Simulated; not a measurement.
Reactions of Cl₂FH₃OSi₂, SMILES `O[SiH](F)[SiH](Cl)Cl`.

Program: an electronic-structure code. Geometries: PBE0-D4/def2-TZVP. ΔE: electronic, gas phase. CCSD(T)/CBS adds triple-zeta CCSD(T) − MP2 to the extrapolated MP2 energy (def2 sets, frozen cores). This one scheme is used for every species. Functionals use def2-TZVPP. For Ge outer-core shells are correlated without core-valence functions, which leaves a few kJ/mol of doubt a bond. Scalar relativity is left out up to krypton. Each species was taken in one conformer, which may not be the lowest.

```tsv
reaction	r2SCAN-D4 (kJ/mol)	CCSD(T)/CBS(def2) (kJ/mol)
`O[SiH](F)[SiH](Cl)Cl` + H₂S → `S[SiH](Cl)Cl` + `O[SiH2]F`	-70	-73
`O[SiH](F)[SiH](Cl)Cl` + `N[SiH](O)Cl` → `O[Si@H](F)N[Si@H](O)Cl` + dichlorosilane	-97	-103
`O[SiH](F)[SiH](Cl)Cl` + `OCF` → `O[C@@H](F)[Si@H](O)F` + dichlorosilane	13	12
`O[SiH](F)[SiH](Cl)Cl` + HCl → trichlorosilane + `O[SiH2]F`	-106	-110
`O[SiH](F)[SiH](Cl)Cl` + NH₃ → `N[SiH](O)F` + dichlorosilane	-84	-88
`O[SiH](F)[SiH](Cl)Cl` + `N[SiH3]` → `N[SiH2][SiH](O)F` + dichlorosilane	4	3
`O[SiH](F)[SiH](Cl)Cl` + `BC` → `BC[SiH](O)F` + dichlorosilane	-33	-37
`O[SiH](F)[SiH](Cl)Cl` + `CN[SiH2]Cl` → `CN([SiH2]Cl)[SiH](O)F` + dichlorosilane	-82	-89
`O[SiH](F)[SiH](Cl)Cl` + `S[SiH2]Cl` → `Cl[SiH2]S[SiH](Cl)Cl` + `O[SiH2]F`	-73	-79
`O[SiH](F)[SiH](Cl)Cl` + `[OH][GeH3]` → `Cl[SiH](Cl)[O][GeH3]` + `O[SiH2]F`	-141	-149
```

Largest T1 diagnostic: 0.012, for `O[C@@H](F)[Si@H](O)F`.

Wall-clock times of runs on species here (2 to 14 atoms): PBE0-D4/def2-TZVPP single point (23 runs), 0.2 to 8.5 s each on 2 to 4 threads, plus one NVIDIA H100 GPU for 3 of the runs; PBE0-D4/def2-TZVP vibrational analysis (18 runs), 1.5 s to 2.5 min each on 2 to 4 threads. They ran on various AMD EPYC, Arm Neoverse and Intel Xeon processors (where recorded). Some hosts and some GPUs were shared with other jobs. The program was a development build.
